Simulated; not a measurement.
Consider the formal exchange of groups at the Si–Si bond: `C[C@@H]1[AlH][Si@H]1[SiH3]` + `[CH3][Al]([NH2])[OH]` → `[NH2][Al]([OH])[CH2][SiH3]` + `C[CH]1[AlH][SiH2]1`.

Calculated with an electronic-structure code (gas phase, PBE0-D4/def2-TZVP geometries, no zero-point term in ΔE). CCSD(T)/CBS is the MP2 limit (def2-TZVPP, def2-QZVPP) plus CCSD(T) − MP2 in def2-TZVPP, frozen cores. Functionals use def2-TZVPP. One conformer a species, not always the lowest.

`C[C@@H]1[AlH][Si@H]1[SiH3]`:

Cartesian coordinates in Å:
```
C -1.334 -1.722 -0.096
C -0.727 -0.517 0.589
Al -1.342 1.063 1.547
Si 0.026 1.002 -0.341
Si 2.316 1.060 -0.769
H -0.588 -2.302 -0.650
H -2.100 -1.418 -0.814
H -1.813 -2.399 0.619
H 0.079 -0.816 1.290
H -2.260 1.553 2.740
H -0.768 1.278 -1.578
H 3.041 0.673 0.473
H 2.718 0.117 -1.850
H 2.751 2.429 -1.159
```

`[CH3][Al]([NH2])[OH]`:

Cartesian coordinates in Å:
```
C 0.144 1.150 1.181
Al 0.032 -0.383 -0.003
N -0.321 -0.204 -1.729
O 0.279 -1.929 0.662
H 1.100 1.165 1.713
H -0.639 1.113 1.944
H 0.043 2.098 0.647
H -0.476 0.683 -2.181
H -0.400 -0.948 -2.402
H 0.239 -2.745 0.169
```

`[NH2][Al]([OH])[CH2][SiH3]`:

```xyz
13

N     0.242   -0.119    2.105
Al   -0.653   -0.680    0.688
O    -2.214   -1.332    0.824
C     0.133   -0.548   -1.082
Si    0.797    1.139   -1.499
H    -0.068   -0.151    3.062
H     1.154    0.307    2.052
H    -2.700   -1.416    1.642
H    -0.619   -0.841   -1.822
H     0.958   -1.267   -1.158
H    -0.274    2.170   -1.389
H     1.880    1.517   -0.547
H     1.363    1.221   -2.875
```

`C[CH]1[AlH][SiH2]1`:

Cartesian coordinates in Å:
```
C 0.747 -0.700 1.170
C -0.048 0.251 0.301
Al 0.240 1.643 -1.035
Si -1.110 -0.245 -1.216
H 0.102 -1.378 1.739
H 1.406 -1.321 0.559
H 1.380 -0.168 1.887
H -0.749 0.863 0.911
H 1.044 2.980 -1.309
H -2.553 -0.573 -1.034
H -0.457 -1.353 -1.972
```

CCSD(T)/CBS gives +0.06 eV.

Q: Another level gave +0.19 eV. Which?
A. PBE/def2-TZVPP
B. r2SCAN/def2-TZVPP
C. MP2/def2-TZVPP
D. B2PLYP/def2-TZVPP

A: A. PBE 0.19, MP2/def2-TZVPP 0.01, B2PLYP 0.06, r2SCAN 0.11 eV.

Largest T1 diagnostic among the species: 0.013.

From PBE to PBE0 (25 % exact exchange), in def2-TZVPP and without D4, ΔE moves by −0.05 eV. In def2-TZVPP, CCSD(T) changes the Hartree–Fock value by +0.09 eV (the triples alone add +0.02 eV) and MP2 changes it by +0.05 eV.

CCSD(T)/CBS has its own doubt, a few kJ/mol and more with outer-core shells, so smaller differences from it don't rank the levels.

Wall times of runs on species here (10 to 14 atoms): PBE0-D4/def2-TZVPP single point (4 runs), 2.8 to 4.8 s each; PBE0-D4/def2-TZVP relaxation (4 runs), 21 to 41 s each; MP2/def2-QZVPP single point (4 runs), 17 to 37 s each; PBE0-D4/def2-TZVP vibrational analysis (3 runs), 2.2 to 3.7 min each; CCSD(T)/def2-TZVPP single point (4 runs), 60 s to 8.5 min each. They ran on 2 to 4 threads of Arm Neoverse V1 or Intel Xeon Platinum 8488C (where recorded). Some hosts were shared with other jobs. The program was a development build.
